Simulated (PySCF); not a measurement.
These 3 structures share the formula C5H9ClO2. The calculation used PBE0-D3(BJ)/def2-SVP geometry optimisation, gas phase (PySCF). One conformer each; no zero-point energy, no entropy. No frequencies were run at this level. Point groups hold within 0.08 Å.

Problem. Order them by energy at this level, lowest first, and give relative energies in kcal/mol.
A. `[CH3:1][O:2][C:3](=[O:4])[CH2:5][CH2:6][CH2:7][Cl:8]` with C1–O2–C3–O4 1°, O2–C3–C5–C6 -179°, C3–C5–C6–C7 -68°, C5–C6–C7–Cl8 -62° (methyl 4-chlorobutyrate)
B. `[CH3:1][C:2](=[O:3])[O:4][C@H:5]([CH3:6])[CH2:7][Cl:8]` with C1–C2–O4–C5 -178°, C2–O4–C5–C6 -162°, O4–C5–C7–Cl8 58°
C. `[CH3:1][C:2](=[O:3])[O:4][CH2:5][CH2:6][CH2:7][Cl:8]` with C1–C2–O4–C5 180°, C2–O4–C5–C6 81°, O4–C5–C6–C7 178°, C5–C6–C7–Cl8 -63° (3-chloropropyl acetate)

Solution. B (0.0), C (2.5), A (3.2).

Neighbours under 2.5 kcal/mol apart (CC(=O)O[C@H](C)CCl and CC(=O)OCCCCl; CC(=O)OCCCCl and COC(=O)CCCCl) can change places with a better method, another conformer or zero-point energy.

| SMILES | E (Eh) | E rel (kcal/mol) | dipole (D) | point group | A, B, C (MHz) |
| --- | --- | --- | --- | --- | --- |
| CC(=O)O[C@H](C)CCl | -805.69086 | 0.0 | 1.52 | C1 | 2404, 1100, 965.3 |
| CC(=O)OCCCCl | -805.68694 | 2.5 | 1.32 | C1 | 5490, 622.9, 589.6 |
| COC(=O)CCCCl | -805.68575 | 3.2 | 1.95 | C1 | 3497, 771.8, 738.2 |

Problem. As an exercise, what shares would exp(−E/RT) give at 298.15 K from these electronic energies alone (no entropy, no degeneracies)?

Solution. RT = 0.592 kcal/mol: CC(=O)O[C@H](C)CCl 98.0 %, CC(=O)OCCCCl 1.6 %, COC(=O)CCCCl 0.4 %.

Timing: 3 timed runs behind this (PBE0-D3(BJ)/def2-SVP geometry optimisation; inputs of 17 atoms) took 47 to 76 s of wall time each, on one thread of Arm Neoverse V2 (where recorded). Some hosts were shared with other jobs, which can slow a run.
